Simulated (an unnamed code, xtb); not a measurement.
One start relaxed at several levels (xtb for GFN2-xTB, else the unnamed code in def2-TZVP; the unnamed code runs restricted): H6O3Si3 (intended: SMILES O1[SiH2]O[SiH2]O[SiH2]1), unrefined distance-geometry conformer 2.

```xyz
12

Si     0.6096     1.2790     0.7669
O      0.2512     1.4667    -0.8960
Si    -0.8813     0.2658    -1.3227
O     -0.1374    -1.2562    -1.1522
Si     0.4512    -1.5422     0.4178
O      1.3106    -0.2365     1.0766
H      1.5810     2.3174     1.1774
H     -0.6506     1.4457     1.5229
H     -1.2111     0.4422    -2.7522
H     -2.0830     0.4084    -0.5035
H      1.3945    -2.6805     0.3109
H     -0.6347    -1.9099     1.3540
```
Charge 0, spin multiplicity 1.

Bonds are judged by distance (1.2 times the sum of covalent radii, 1.32 for bridging hydrogen, 1.5 where pieces are held stiffly; atoms across a flat four-ring of two O, N, S or halogen bridges, and doubly bridged s-block atoms, are not joined).

| level | first stationary point | lowering from it (kcal/mol) | final structure | point group | O–Si bonds (Å) | Si–H bonds (Å) | lowest mode (cm⁻¹) | rough cost (core-s, shared machine) |
|---|---|---|---|---|---|---|---|---|
| GFN2-xTB | minimum | 0.0 | same bonds | D3h | 1.626 | 1.454 | 97 | - |
| B3LYP (VWN5)-D3(BJ) | minimum | 0.0 | same bonds | D3h | 1.645 | 1.475 | 78 | 400 |
